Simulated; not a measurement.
System: TlCl (charge 0, singlet). 
Structure (B3LYP-D3(BJ)/def2-TZVP minimum search):
```
Cl
Tl 1 2.5322
```

Property: vertical triplet-singlet gap (E(triplet) - E(singlet); each state is the SCF solution reached for its spin), in kJ/mol. Conventions: valence correlation only, UHF/UKS for unpaired electrons, spin-orbit terms neglected. Frozen are the shells of the preceding noble gas and the d and f shells that filled before the atom's block. Past Kr the def2 sets carry scalar-relativistic core potentials. CBS(X,Y): correlation extrapolated as X^-3; Hartree-Fock from the larger set. [CCSD(T)-MP2]/basis is that difference in the basis named.

| level | program | vertical triplet-singlet gap (kJ/mol) | minus last row |
|---|---|---|---|
| HF/def2-SVPD | unnamed code | 340.8 | -46.4 |
| HF/def2-TZVPPD | unnamed code | 332.7 | -54.5 |
| HF/def2-QZVPPD | unnamed code | 331.7 | -55.5 |
| SVWN5/def2-TZVPD | unnamed code | 412.9 | 25.7 |
| r2SCAN/def2-TZVPD | unnamed code | 392.1 | 4.9 |
| B3LYP/def2-TZVPD | unnamed code | 400.2 | 13.0 |
| PBE0/def2-TZVPD | unnamed code | 393.1 | 5.9 |
| wB97M-V/def2-TZVPD | unnamed code | 398.4 | 11.2 |
| wB97X-V/def2-TZVPD | unnamed code | 406.5 | 19.3 |
| B2PLYP/def2-TZVPD | unnamed code | 398.2 | 11.0 |
| MP2/def2-SVPD | unnamed code | 387.3 | 0.1 |
| MP2/def2-TZVPPD | unnamed code | 389.8 | 2.6 |
| MP2/CBS(def2-TZVPPD,def2-QZVPPD) | unnamed code | 397.1 | 9.9 |
| RI-MP2/def2-TZVPPD | unnamed code | 389.8 | 2.6 |
| RI-MP2/def2-QZVPPD | unnamed code | 393.6 | 6.4 |
| RI-MP2/CBS(def2-TZVPPD,def2-QZVPPD) | unnamed code | 397.0 | 9.8 |
| CCSD(T)/def2-SVPD | unnamed code | 380.8 | -6.4 |
| RI-MP2/CBS(def2-TZVPPD,def2-QZVPPD)+[CCSD(T)-MP2]/def2-SVPD | unnamed code | 390.5 | 3.3 |
| RI-MP2/CBS(def2-TZVPPD,def2-QZVPPD)+[CCSD(T)-MP2]/def2-TZVPPD | unnamed code | 387.8 | 0.6 |
| RI-MP2/CBS(def2-TZVPPD,def2-QZVPPD)+[CCSD(T)-MP2]/def2-QZVPPD | unnamed code | 387.4 | 0.2 |
| CCSD(T)/CBS(def2-TZVPPD,def2-QZVPPD) | unnamed code | 387.2 | 0.0 |
